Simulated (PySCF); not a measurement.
Isomers of C6H14OSSi.

All values: PBE0/pcSseg-1 (PySCF) at GFN2-xTB geometries, gas phase, one conformer each.

Question: Rank by HOMO energy, highest first.
A. `[CH3:1][C:2]([CH3:3])([CH3:4])[C@@H:5]1[CH2:6][O:7][SiH2:8][S:9]1` with C2–C5–C6–O7 -169°, C5–C6–O7–Si8 37°, C6–O7–Si8–S9 -12°, O7–Si8–S9–C5 -11°
B. `[CH3:1][CH:2]([CH3:3])/[C:4]([SiH3:5])=[CH:6]/[S@:7]([CH3:8])=[O:9]` with C1–C2–C4–Si5 -63°, C4–C6–S7–C8 101°
C. `[CH3:1][CH2:2][S:3][C@@H:4]1[CH2:5][CH2:6][Si@@H:7]([OH:8])[CH2:9]1` with C1–C2–S3–C4 -72°, C2–S3–C4–C5 -139°, C6–Si7–O8–H 51°, S3–C4–C5–C6 -70°, C4–C5–C6–Si7 -34°, C5–C6–Si7–O8 -111°, C6–Si7–C9–C4 17°
D. `[CH3:1][O:2][Si@@H:3]([SH:4])[CH2:5][CH:6]1[CH2:7][CH2:8][CH2:9]1` with C1–O2–Si3–S4 -179°, O2–Si3–S4–H -22°, O2–Si3–C5–C6 -160°, Si3–C5–C6–C7 -70°, C5–C6–C7–C8 -132°, C6–C7–C8–C9 12°, C7–C8–C9–C6 -12°, C5–C6–C9–C8 132°

Answer: C (-6.28 eV), A (-6.79 eV), B (-6.93 eV), D (-7.06 eV).

Question: Rank by the lowest Hirshfeld charge on any atom, highest value first.
A. `[CH3:1][O:2][C@@H:3]1[C@@H:4]([CH3:5])[Si@H:6]1[CH2:7][S:8][CH3:9]` with C1–O2–C3–C4 158°, C4–Si6–C7–S8 165°, Si6–C7–S8–C9 -66°
B. `[CH3:1][C:2]([CH3:3])([CH3:4])[C@@H:5]1[CH2:6][O:7][SiH2:8][S:9]1` with C2–C5–C6–O7 -169°, C5–C6–O7–Si8 37°, C6–O7–Si8–S9 -12°, O7–Si8–S9–C5 -11°
C. `[CH3:1][CH2:2][S:3][C@@H:4]1[CH2:5][CH2:6][Si@@H:7]([OH:8])[CH2:9]1` with C1–C2–S3–C4 -72°, C2–S3–C4–C5 -139°, C6–Si7–O8–H 51°, S3–C4–C5–C6 -70°, C4–C5–C6–Si7 -34°, C5–C6–Si7–O8 -111°, C6–Si7–C9–C4 17°
D. `[CH3:1][CH:2]([CH3:3])/[C:4]([SiH3:5])=[CH:6]/[S@:7]([CH3:8])=[O:9]` with C1–C2–C4–Si5 -63°, C4–C6–S7–C8 101°

Answer: A (-0.162 e), B (-0.235 e), D (-0.283 e), C (-0.311 e).

Question: Rank by the lowest IAO charge on any atom, highest value first.
A. `[CH3:1][O:2][Si@@H:3]([SH:4])[CH2:5][CH:6]1[CH2:7][CH2:8][CH2:9]1` with C1–O2–Si3–S4 -179°, O2–Si3–S4–H -22°, O2–Si3–C5–C6 -160°, Si3–C5–C6–C7 -70°, C5–C6–C7–C8 -132°, C6–C7–C8–C9 12°, C7–C8–C9–C6 -12°, C5–C6–C9–C8 132°
B. `[CH3:1][O:2][C@@H:3]1[C@@H:4]([CH3:5])[Si@H:6]1[CH2:7][S:8][CH3:9]` with C1–O2–C3–C4 158°, C4–Si6–C7–S8 165°, Si6–C7–S8–C9 -66°
C. `[CH3:1][CH2:2][S:3][C@@H:4]1[CH2:5][CH2:6][Si@@H:7]([OH:8])[CH2:9]1` with C1–C2–S3–C4 -72°, C2–S3–C4–C5 -139°, C6–Si7–O8–H 51°, S3–C4–C5–C6 -70°, C4–C5–C6–Si7 -34°, C5–C6–Si7–O8 -111°, C6–Si7–C9–C4 17°
D. `[CH3:1][CH2:2][O:3][C@@H:4]1[CH2:5][CH2:6][Si@@H:7]([SH:8])[CH2:9]1` with C1–C2–O3–C4 -171°, C2–O3–C4–C5 -71°, C6–Si7–S8–H -62°, O3–C4–C5–C6 -58°, C4–C5–C6–Si7 -26°, C5–C6–Si7–S8 -118°, C6–Si7–C9–C4 32°
E. `[CH3:1][CH:2]([CH3:3])/[C:4]([SiH3:5])=[CH:6]/[S@:7]([CH3:8])=[O:9]` with C1–C2–C4–Si5 -63°, C4–C6–S7–C8 101°

Answer: D (-0.551 e), B (-0.621 e), A (-0.640 e), C (-0.780 e), E (-0.863 e).

All values together:

| SMILES | μ (D) | HOMO (eV) | LUMO (eV) | lowest IAO charge (e) | highest IAO charge (e) | lowest Hirshfeld charge (e) | highest Hirshfeld charge (e) |
| --- | --- | --- | --- | --- | --- | --- | --- |
| CO[Si@@H](S)CC1CCC1 | 2.77 | -7.06 | 0.54 | -0.640 (O) | +1.072 (Si) | -0.228 (O) | +0.391 (Si) |
| CC(C)(C)[C@@H]1CO[SiH2]S1 | 1.34 | -6.79 | 0.09 | -0.649 (O) | +0.949 (Si) | -0.235 (O) | +0.384 (Si) |
| CC(C)/C([SiH3])=C/[S@](C)=O | 4.25 | -6.93 | -0.83 | -0.863 (O) | +1.095 (S) | -0.283 (O) | +0.353 (S) |
| CO[C@@H]1[C@@H](C)[Si@H]1CSC | 1.41 | -6.21 | 0.34 | -0.621 (C) | +0.708 (Si) | -0.162 (C) | +0.296 (Si) |
| CCO[C@@H]1CC[Si@@H](S)C1 | 3.08 | -6.97 | 0.96 | -0.551 (C) | +0.832 (Si) | -0.171 (C) | +0.329 (Si) |
| CCS[C@@H]1CC[Si@@H](O)C1 | 2.90 | -6.28 | 0.74 | -0.780 (O) | +1.125 (Si) | -0.311 (O) | +0.415 (Si) |

Conformers: `[CH3:1][O:2][Si@@H:3]([SH:4])[CH2:5][CH:6]1[CH2:7][CH2:8][CH2:9]1` with C1–O2–Si3–S4 -179°, O2–Si3–S4–H -22°, O2–Si3–C5–C6 -160°, Si3–C5–C6–C7 -70°, C5–C6–C7–C8 -132°, C6–C7–C8–C9 12°, C7–C8–C9–C6 -12°, C5–C6–C9–C8 132°; `[CH3:1][C:2]([CH3:3])([CH3:4])[C@@H:5]1[CH2:6][O:7][SiH2:8][S:9]1` with C2–C5–C6–O7 -169°, C5–C6–O7–Si8 37°, C6–O7–Si8–S9 -12°, O7–Si8–S9–C5 -11°; `[CH3:1][CH:2]([CH3:3])/[C:4]([SiH3:5])=[CH:6]/[S@:7]([CH3:8])=[O:9]` with C1–C2–C4–Si5 -63°, C4–C6–S7–C8 101°; `[CH3:1][O:2][C@@H:3]1[C@@H:4]([CH3:5])[Si@H:6]1[CH2:7][S:8][CH3:9]` with C1–O2–C3–C4 158°, C4–Si6–C7–S8 165°, Si6–C7–S8–C9 -66°; `[CH3:1][CH2:2][O:3][C@@H:4]1[CH2:5][CH2:6][Si@@H:7]([SH:8])[CH2:9]1` with C1–C2–O3–C4 -171°, C2–O3–C4–C5 -71°, C6–Si7–S8–H -62°, O3–C4–C5–C6 -58°, C4–C5–C6–Si7 -26°, C5–C6–Si7–S8 -118°, C6–Si7–C9–C4 32°; `[CH3:1][CH2:2][S:3][C@@H:4]1[CH2:5][CH2:6][Si@@H:7]([OH:8])[CH2:9]1` with C1–C2–S3–C4 -72°, C2–S3–C4–C5 -139°, C6–Si7–O8–H 51°, S3–C4–C5–C6 -70°, C4–C5–C6–Si7 -34°, C5–C6–Si7–O8 -111°, C6–Si7–C9–C4 17°.

Run times: 6 timed runs behind this (PBE0/pcSseg-1 NMR shielding; inputs of 23 atoms) took 1.8 to 3.2 min of wall time each (median 2.2 min), on one thread of Arm Neoverse N1 or Intel Xeon at 2.5 GHz. The hosts were shared with other jobs, which can slow a run.
